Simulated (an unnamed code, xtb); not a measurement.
# CH3ClGeSi: which of two structures lies lower

Structure I is a singlet given by its coordinates and structure II is `Cl[SiH2][CH]=[Ge]`, a singlet. Both are isolated molecules in the gas phase, relaxed with BLYP-D3(BJ)/def2-SVP; the shapes shown needn't be the lowest conformers.

I (Å):

```xyz
7

C    -1.4611   -0.6553   -1.7772
Cl    0.9744   -1.8131   -0.3331
Ge   -1.0792   -2.4100   -2.2222
Si   -0.2659   -0.0253   -0.5572
H     0.6885    1.0564   -0.9710
H    -0.7448    0.2878    0.8302
H    -2.2994   -0.0717   -2.1951
```

Close contacts (Å): C1–Ge3 1.85, C1–Si4 1.82, Cl2–Ge3 2.85, Cl2–Si4 2.19, C1–H7 1.10, Si4–H5 1.50, Si4–H6 1.50.

II (Å):

```xyz
7

C    -1.0021   -0.6392   -2.1180
Cl   -1.8353   -0.0031    1.0183
Ge   -0.1704    0.6046   -3.1546
Si   -0.3761   -0.6129   -0.3763
H     0.7519    0.3836   -0.3161
H     0.1267   -1.9417    0.0972
H    -1.7932   -1.3583   -2.3954
```

Task: Which of the two would you expect CCSD(T)/def2-SVP + ΔMP2/def2-TZVPP electronic energies to favour?

Result: Structure I; the calculation gives E(II) − E(I) = +0.063 eV.

Level by level:

```json
{"level": "BLYP-D3(BJ)/def2-SVP", "geometry": "BLYP-D3(BJ)/def2-SVP", "E(II) − E(I) (eV)": "+0.146", "departure from the last row (eV)": "+0.083", "job, with rough time for the two": "optimisation, 33 s"}
{"level": "HF/def2-SVP", "geometry": "BLYP-D3(BJ)/def2-SVP", "E(II) − E(I) (eV)": "+0.036", "departure from the last row (eV)": "−0.027", "job, with rough time for the two": "part of the CCSD(T) run"}
{"level": "MP2/def2-SVP", "geometry": "BLYP-D3(BJ)/def2-SVP", "E(II) − E(I) (eV)": "+0.070", "departure from the last row (eV)": "+0.007", "job, with rough time for the two": "part of the CCSD(T) run"}
{"level": "CCSD(T)/def2-SVP", "geometry": "BLYP-D3(BJ)/def2-SVP", "E(II) − E(I) (eV)": "+0.064", "departure from the last row (eV)": "+0.001", "job, with rough time for the two": "single point"}
{"level": "CCSD(T)/def2-SVP + ΔMP2/def2-TZVPP", "geometry": "BLYP-D3(BJ)/def2-SVP", "E(II) − E(I) (eV)": "+0.063", "departure from the last row (eV)": "", "job, with rough time for the two": "single point, 24 s"}
```

The levels shown agree on the order. The largest departure from CCSD(T)/def2-SVP + ΔMP2/def2-TZVPP is that of BLYP-D3(BJ)/def2-SVP, 0.083 eV. Levels run at GFN2-xTB geometries aren't shown. The last row adds to CCSD(T) the change of the MP2 difference between the two basis sets, here −0.001 eV.

With harmonic frequencies from BLYP-D3(BJ)/def2-SVP (ideal gas, rigid rotor, one conformer each, 298.15 K, 1 atm): on the last row, ΔE + ΔZPE = +0.058 eV. A mode under 50 cm⁻¹ makes harmonic enthalpies and free energies unreliable, so none is given.

The correlated steps freeze 20 core orbitals; the filled d shell of Ge is correlated, in a basis made for valence electrons. Run with the unnamed code; the last row on 2 threads of Arm Neoverse V1 on a shared host.

Timing: 14 timed runs behind this (inputs of 7 atoms), on 2 threads of Arm Neoverse V1. The machines were shared with other jobs. The unnamed code was a development build.
